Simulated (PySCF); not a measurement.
Someone meant to run HF/6-31G, TDA run with PySCF on C₃H₄N, charge +1, singlet, geometry from GFN2-xTB.

Here is a job for PySCF.
```python
from pyscf import gto, scf, tdscf

mol = gto.M(
    atom='''
C    -0.13930086   -1.72220304   -0.00331162
C     0.57724377   -0.58890365    0.00775267
C     0.02427587    0.66938864    0.00086248
H    -1.21884580   -1.72593657   -0.01866445
H     0.35480287   -2.68162891    0.00297254
H     1.66504596   -0.59122777    0.02321822
N    -0.40145166    1.73938060   -0.00436401
H    -0.76415412    2.67343734   -0.00879940
''',
    basis='6-31g',
    charge=1,
    verbose=3,
)

mf = scf.RHF(mol)
mf.kernel()
td = mf.TDDFT_TDA()
td.nstates = 5
td.kernel()
td.analyze()
```

Output, abridged:

```
converged SCF energy = -170.011690964917
Traceback (most recent call last):
  File "input.py", line 21, in <module>
  File "site-packages/pyscf/scf/hf.py", line 1813, in __getattr__
AttributeError: 'RHF' object has no attribute 'TDDFT_TDA'
```

Task: What went wrong, and how is it mended?

Result: The class name is misspelt. The run stops with an error: `AttributeError: 'RHF' object has no attribute 'TDDFT_TDA'`. Mend: TDA.
```diff
 mf.kernel()
-td = mf.TDDFT_TDA()
+td = mf.TDA()
 td.nstates = 5
```
The mended run converges to -170.01169 Eh.
